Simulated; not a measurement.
`FC[C@@]1(F)O[C@H]1F` + `CSS` → `CSSCF` + `F[C@@H]1O[C@H]1F`  (substitution at a C–C bond)

Isolated molecules relaxed with PBE0-D4/def2-TZVP; ΔE leaves out vibrations. CCSD(T)/CBS is the MP2 limit (def2-TZVPP, def2-QZVPP) plus CCSD(T) − MP2 in def2-TZVPP, frozen cores. DFT in def2-TZVPP. B3LYP here is the variant with VWN-RPA as its local correlation; programs differ in this. One conformer a species, not always the lowest.

| level | ΔE (kcal/mol) |
| --- | --- |
| PBE-D4 | -0.4 |
| PBE | -0.2 |
| PBE0 | 1.2 |
| B3LYP | 1.2 |
| MP2/def2-QZVPP | 0.8 |
| SCS-MP2/def2-QZVPP | 1.4 |
| HF/CBS(def2) | 4.1 |
| CCSD/CBS(def2) | 2.3 |

Question: What does CCSD(T)/CBS give? (Estimate.)

Answer: the program gave: +1.6 kcal/mol. The listed levels differ from it by -2.0, -1.8, -0.4, -0.4, -0.8, -0.2, 2.5, 0.7 kcal/mol.

Largest T1 diagnostic among the species: 0.013.

From PBE to PBE0 (25 % exact exchange), in def2-TZVPP and without D4, ΔE moves by +1.3 kcal/mol. In def2-TZVPP, CCSD(T) changes the Hartree–Fock value by −1.8 kcal/mol (the triples alone add −0.7 kcal/mol) and MP2 changes it by −2.9 kcal/mol.

CCSD(T)/CBS has its own doubt, a few kJ/mol and more with outer-core shells, so smaller differences from it don't rank the levels.

Wall-clock times of runs on species here (7 to 10 atoms): PBE-D4/def2-TZVPP single point (4 runs), 0.8 to 7 s each; CCSD(T)/def2-TZVPP single point (4 runs), 23 s to 7.5 min each. They ran on 2 to 4 threads of various Arm Neoverse and Intel Xeon processors (where recorded). Some hosts were shared, so the times are rough. The program was a development build.
